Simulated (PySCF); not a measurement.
Structure problem from calculated spectra and properties.

Formula: C2H6Cl3InO.

| Item | Value |
| --- | --- |
| Triplet | lowest triplet excitation (Tamm–Dancoff): 5.35 eV [TDA wB97X-D/def2-SVPD] |
| 1H NMR | chemical shifts (computed TMS as zero) by class: 3.65 (6 H) ppm [GIAO PBE0/pcSseg-1 (def2-TZVP on In)] |
| Rotational structure | rotational constants A, B, C: 0.855, 0.840, 0.735 GHz [PBE0-D3(BJ)/def2-SVP] |
| UV, first state | lowest singlet excitation: 5.67 eV (219 nm, f = 0.001) [TDDFT wB97X-D/def2-SVPD] |
| 13C NMR | chemical shifts (computed TMS as zero) by class: 60.8 (2 C) ppm [GIAO PBE0/pcSseg-1 (def2-TZVP on In)] |
| UV, strongest line | among the 10 lowest singlet transitions: S9 at 7.53 eV (165 nm, f = 0.217) [TDDFT wB97X-D/def2-SVPD] |

Gas-phase values; electronic properties from PySCF, density fitting. Levels stand in brackets. Isolated species at its PBE0-D3(BJ)/def2-SVP geometry, gas phase. Atoms past krypton carry effective core potentials; spin–orbit coupling is left out. Each NMR value is the plain mean over a class of atoms that symmetry, rotation or inversion makes alike.

Problem. Propose a structure and show how it fits.

Solution. 2 carbons fall into 1 class: carbon bonded to O and 3 H (60.8 ppm, 2 C). All hydrogens form one class (3.65 ppm): hydrogen on carbon. By its constants the optimised geometry is a nearly oblate symmetric top. Structure: `C[O](C)->[In]([Cl])([Cl])[Cl]` (In(OMe2)Cl3). The assignments are read from this structure; whether some other isomer fits the data as well wasn't checked.

Wall-clock times with 13 atoms in the input: PBE0/pcSseg-1 In:def2-TZVP NMR shielding, 36 s; TDDFT wB97X-D/def2-SVPD, 6.5 min; PBE0-D3(BJ)/def2-SVP geometry optimisation, 7.7 min. They ran on one thread of Arm Neoverse V2. Each time covers all that its run computed. The hosts were shared, so the times are rough.
